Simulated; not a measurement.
Harmonic frequencies (cm⁻¹) at PBE0-D4/def2-TZVP from the program: 39, 107, 159, 216, 310, 348, 407, 532, 659, 722, 798, 848, 915, 942, 959, 986, 1142, 1180, 1214, 1283, 1306, 1447, 1474, 1481, 1502, 2199, 2224, 2993, 3005, 3046, 3087, 3138, 3869.

Each molecule was computed in one conformer, which needn't be the lowest.

**Question.** Which molecule is it?
A. `C[Si](C)(O)O`
B. `CC[SiH](O)O`
C. `OC(O)C[SiH3]`
D. `COC[SiH2]O`

**Answer.** D.

Wall-clock times of runs on species here: PBE0-D4/def2-TZVP vibrational analysis (4 runs), 2.7 to 3.5 min each. They ran on 4 threads of Arm Neoverse V2 (where recorded). Some shared hosts; development build.
